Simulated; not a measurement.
Consider the redistribution: `B[SiH2][SiH2]Cl` + `F[SiH2][SiH3]` → `B[SiH2][SiH3]` + `F[SiH2][SiH2]Cl`.

Gas-phase electronic energies from the program, PBE0-D4/def2-TZVP geometries. CCSD(T)/CBS adds triple-zeta CCSD(T) − MP2 to the extrapolated MP2 energy (def2 sets, frozen cores). This one scheme is used for every species. DFT in def2-TZVPP. B3LYP here is the variant with VWN-RPA as its local correlation; programs differ in this. Each species was taken in one conformer, which may not be the lowest. Close contacts that the SMILES don't draw, and that count in the energies: Cl···B 2.28 Å in `B[SiH2][SiH2]Cl`.

`B[SiH2][SiH2]Cl`:

```xyz
10

B     0.659   -1.053    0.963
Si    1.061    0.517   -0.258
Si   -1.214    0.600   -0.727
Cl   -1.593   -0.702    0.931
H     0.835   -0.964    2.142
H     0.665   -2.142    0.468
H     1.885    0.277   -1.474
H     1.493    1.796    0.370
H    -2.063    1.796   -0.498
H    -1.728   -0.126   -1.916
```

`F[SiH2][SiH3]`:

```xyz
8

F     0.090    2.111    0.823
Si    0.333    0.530    0.974
Si   -0.334   -0.567   -0.985
H     1.779    0.319    1.245
H    -0.450    0.063    2.148
H    -1.781   -0.348   -1.244
H    -0.089   -2.025   -0.808
H     0.451   -0.084   -2.152
```

`B[SiH2][SiH3]`:

```xyz
10

B    -1.109    1.154    1.023
Si   -0.892   -0.496   -0.066
Si    1.389   -0.439   -0.652
H    -0.893    1.148    2.198
H    -1.359    2.202    0.504
H    -1.674   -0.515   -1.333
H    -1.127   -1.768    0.672
H     2.239   -0.486    0.567
H     1.703    0.807   -1.401
H     1.722   -1.608   -1.511
```

`F[SiH2][SiH2]Cl`:

Cartesian coordinates in Å:
```
F 1.911 -0.272 1.340
Si 0.973 -0.674 0.100
Si -0.903 0.729 0.020
Cl -1.982 0.078 -1.616
H 1.767 -0.540 -1.148
H 0.550 -2.087 0.275
H -0.550 2.155 -0.193
H -1.765 0.611 1.222
```

```csv
level,ΔE (kcal/mol)
B3LYP-D4,-2.4
ωB97X-V,-1.8
B2PLYP,-2.7
CCSD/CBS(def2),-3.2
```

(1) What does CCSD(T)/CBS give? (Best estimate.)

Largest T1 diagnostic among the species: 0.014.

## Answers

(1) Computed: -1.7 kcal/mol. The listed levels differ from it by -0.7, -0.1, -1.0, -1.5 kcal/mol.

The D4 term adds +1.3 kcal/mol with B3LYP and +0.6 kcal/mol with PBE0; it sums over pairs of atoms, weighted by their polarisabilities, and B3LYP, whose exchange is more repulsive, gets the larger term. From PBE to PBE0 (25 % exact exchange), in def2-TZVPP and without D4, ΔE moves by −1.0 kcal/mol. In def2-TZVPP, CCSD(T) changes the Hartree–Fock value by +8.7 kcal/mol (the triples alone add +1.5 kcal/mol) and MP2 changes it by +9.7 kcal/mol.

CCSD(T)/CBS has its own doubt, a few kJ/mol and more with outer-core shells, so smaller differences from it don't rank the levels.

Wall times of runs on species here (8 to 10 atoms): PBE0-D4/def2-TZVPP single point (4 runs), 1.9 to 5.5 s each on 2 threads; B3LYP-D4/def2-TZVPP single point (4 runs), 2 to 8.5 s each on 2 threads; wB97X-V/def2-TZVPP single point (4 runs), 3.8 to 14 s each on 2 threads; PBE0-D4/def2-TZVP relaxation (4 runs), 8.5 to 78 s each on 2 threads; CCSD(T)/def2-TZVPP single point (4 runs), 11 s to 6.9 min each on 2 threads, plus one NVIDIA H100 GPU for one of the runs; PBE0-D4/def2-TZVP vibrational analysis (3 runs), 40 s to 3.5 min each on 2 threads. They ran on AMD EPYC 7R13 or Arm Neoverse V1 (where recorded). Some hosts and some GPUs were shared, and the program was a development build.
